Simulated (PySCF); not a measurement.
HSi, charge +1, singlet, geometry from GFN2-xTB (a state made from the parent by changing its charge); PySCF with DF-B3LYP5/aug-cc-pVDZ.

The PySCF input:
```python
from pyscf import gto, scf, dft

mol = gto.Mole()
mol.atom = '''
    Si   -0.000000   -0.000000   -0.100105
    H     0.000000    0.000000    1.401474
'''
mol.basis = 'aug-cc-pvdz'
mol.charge = 1
mol.spin = 0
mol.verbose = 4
mol.build()

mf = dft.RKS(mol)
mf.xc = 'b3lyp5'
mf = mf.density_fit(auxbasis='def2-universal-jkfit')
mf.kernel()
```

Output, abridged:

```
PySCF version 2.14.0

[INPUT] verbose = 4
[INPUT] num. atoms = 2
[INPUT] num. electrons = 14
[INPUT] charge = 1
[INPUT] spin (= nelec alpha-beta = 2S) = 0
[INPUT] symmetry False subgroup None
[INPUT] Mole.unit = angstrom
[INPUT] Symbol           X                Y                Z      unit          X                Y                Z       unit  Magmom
[INPUT]  1 Si     0.000000000000   0.000000000000  -0.100105000000 AA    0.000000000000   0.000000000000  -0.189171033700 Bohr   0.0
[INPUT]  2 H      0.000000000000   0.000000000000   1.401474000000 AA    0.000000000000   0.000000000000   2.648402030699 Bohr   0.0

nuclear repulsion = 4.93379366179202
number of shells = 13
number of NR pGTOs = 61
number of NR cGTOs = 36
basis = aug-cc-pvdz
ecp = {}

******** <class 'pyscf.df.df_jk.DFRKS'> ********
method = DFRKS
initial guess = minao
damping factor = 0
level_shift factor = 0
DIIS = <class 'pyscf.scf.diis.CDIIS'>
diis_start_cycle = 1
diis_space = 8
diis_damp = 0
SCF conv_tol = 1e-09
SCF conv_tol_grad = None
SCF max_cycles = 50
direct_scf = False
XC library pyscf.dft.libxc version 7.1.2
    S. Lehtola, C. Steigemann, M. J. T. Oliveira, and M. A. L. Marques,  SoftwareX 7, 1–5 (2018)
XC functionals = b3lyp5
    P. A. M. Dirac,  Math. Proc. Cambridge Philos. Soc. 26, 376 (1930)
    F. Bloch,  Z. Phys. 57, 545 (1929)
    A. D. Becke,  Phys. Rev. A 38, 3098 (1988)
    C. Lee, W. Yang, and R. G. Parr,  Phys. Rev. B 37, 785 (1988)
    B. Miehlich, A. Savin, H. Stoll, and H. Preuss,  Chem. Phys. Lett. 157, 200 (1989)
    S. H. Vosko, L. Wilk, and M. Nusair,  Can. J. Phys. 58, 1200 (1980)
radial grids:
    Treutler-Ahlrichs [JCP 102, 346 (1995); DOI:10.1063/1.469408] (M4) radial grids

becke partition: Becke, JCP 88, 2547 (1988); DOI:10.1063/1.454033
pruning grids: <function nwchem_prune>
grids dens level: 3
symmetrized grids: False
atomic radii adjust function: <function treutler_atomic_radii_adjust>
small_rho_cutoff = 0
Set gradient conv threshold to 3.16228e-05
Initial guess from minao.
tot grids = 28992
******** <class 'pyscf.df.df.DF'> ********
auxbasis = def2-universal-jkfit
init E= -289.832102171658
  HOMO = -0.259918727195759  LUMO = -0.126256879893355  gap/eV = 3.63712
cycle= 1 E= -289.632433526487  delta_E=  0.2  |g|= 0.224  |ddm|= 0.959
  HOMO = -0.586361088628795  LUMO = -0.436042475176952  gap/eV = 4.09038
cycle= 2 E= -289.654928285336  delta_E= -0.0225  |g|= 0.0956  |ddm|= 0.647
  HOMO = -0.560749746349931  LUMO = -0.396999645714068  gap/eV = 4.45587
cycle= 3 E= -289.658809472158  delta_E= -0.00388  |g|= 0.0102  |ddm|= 0.228
  HOMO = -0.55685590104005  LUMO = -0.393865336208982  gap/eV = 4.43520
cycle= 4 E= -289.65886309282  delta_E= -5.36e-05  |g|= 0.00166  |ddm|= 0.0202
  HOMO = -0.556852037992011  LUMO = -0.393615694183771  gap/eV = 4.44189
cycle= 5 E= -289.658864730548  delta_E= -1.64e-06  |g|= 9.85e-05  |ddm|= 0.00368
  HOMO = -0.556873926577318  LUMO = -0.393642045851564  gap/eV = 4.44177
cycle= 6 E= -289.658864736585  delta_E= -6.04e-09  |g|= 4.79e-06  |ddm|= 0.00023
  HOMO = -0.556874443764708  LUMO = -0.393642425569314  gap/eV = 4.44177
cycle= 7 E= -289.658864736599  delta_E= -1.37e-11  |g|= 1.18e-07  |ddm|= 1.32e-05
  HOMO = -0.55687445787374  LUMO = -0.393642448619305  gap/eV = 4.44177
Extra cycle  E= -289.658864736598  delta_E= 5.12e-13  |g|= 4.49e-08  |ddm|= 1.05e-06
converged SCF energy = -289.658864736598
```
